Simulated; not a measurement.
Reactions of C2H8OSi2 (`O[SiH2]C=C[SiH3]`).

Calculated with an electronic-structure code (gas phase, PBE0-D4/def2-TZVP geometries, no zero-point term in ΔE). CCSD(T)/CBS adds triple-zeta CCSD(T) − MP2 to the extrapolated MP2 energy (def2 sets, frozen cores). This one scheme is used for every species. Double bonds are as drawn, so ΔE can hold a change between cis and trans. Functionals use def2-TZVPP. B3LYP here is the variant with VWN-RPA as its local correlation; programs differ in this. def2 core potentials past Kr. For As, Br, Sn outer-core shells are correlated without core-valence functions, which leaves a few kJ/mol of doubt a bond. Scalar relativity is left out up to krypton. One conformer a species, not always the lowest.

```
                                                                          reaction  MP2/CBS(def2) (eV)  PBE0-D4 (eV)  B3LYP-D4 (eV)
            `O[SiH2]/C=C/[SiH3]` + `[OH][SnH3]` → `[SiH3][O][SnH3]` + `C=C[SiH2]O`               -1.12         -1.00          -1.09
`O[SiH2]/C=C/[SiH3]` + `[OH][Al]([F])[F]` → `[F][Al]([F])[O][SiH3]` + `C=C[SiH2]O`               -1.11         -1.01          -1.12
         `O[SiH2]/C=C/[SiH3]` + `C/C=C(/C)F` → `C[SiH2]/C=C/[SiH3]` + `C/C(F)=C\O`                1.61          1.40           1.47
                `O[SiH2]/C=C/[SiH3]` + `C[AsH]C` → `C[As](C)[SiH3]` + `C=C[SiH2]O`               -0.31         -0.33          -0.29
     `O[SiH2]/C=C/[SiH3]` + `O[Si](O)(F)Cl` → `O[Si](F)(Cl)O[SiH3]` + `C=C[SiH2]O`               -1.08         -0.97          -1.10
              `O[SiH2]/C=C/[SiH3]` + `O[SiH2]S` → `O[SiH2][SiH](O)S` + `C=C[SiH3]`                0.21          0.05           0.10
                                   `O[SiH2]/C=C/[SiH3]` + H₂ → `C=C[SiH2]O` + SiH₄               -0.15         -0.22          -0.23
                             `O[SiH2]/C=C/[SiH3]` + NH₃ → `N/C=C/[SiH3]` + silanol                0.40          0.27           0.30
           `O[SiH2]/C=C/[SiH3]` + `O[SiH](O)O` → `O[SiH2]O[SiH](O)O` + `C=C[SiH3]`               -1.33         -1.24          -1.34
                            `O[SiH2]/C=C/[SiH3]` + HBr → `[SiH3]/C=C/Br` + silanol                0.48          0.51           0.50
```

Problem. Give the CCSD(T)/CBS values in the same order. (Estimate.)

Solution. The calculation gave: -1.11, -1.11, 1.54, -0.30, -1.08, 0.15, -0.22, 0.42, -1.33, 0.53 eV.

Largest T1 diagnostic: 0.014, for `[OH][SnH3]`.

Wall-clock times of runs on species here (2 to 15 atoms): PBE0-D4/def2-TZVPP single point (25 runs), 0.05 to 16 s each on 2 to 4 threads, plus one NVIDIA H100 GPU for 2 of the runs; B3LYP-D4/def2-TZVPP single point (25 runs), 0.1 to 14 s each on 2 to 4 threads, plus one NVIDIA H100 GPU for 2 of the runs; CCSD(T)/def2-TZVPP single point (25 runs), 0.1 s to 6.1 min each on 2 to 4 threads, plus one NVIDIA H100 GPU for 4 of the runs; PBE0-D4/def2-TZVP vibrational analysis (19 runs), 0.15 s to 4 min each on 2 to 4 threads. They ran on various AMD EPYC, Arm Neoverse and Intel Xeon processors (where recorded). Some hosts and some GPUs were shared, and the program was a development build.
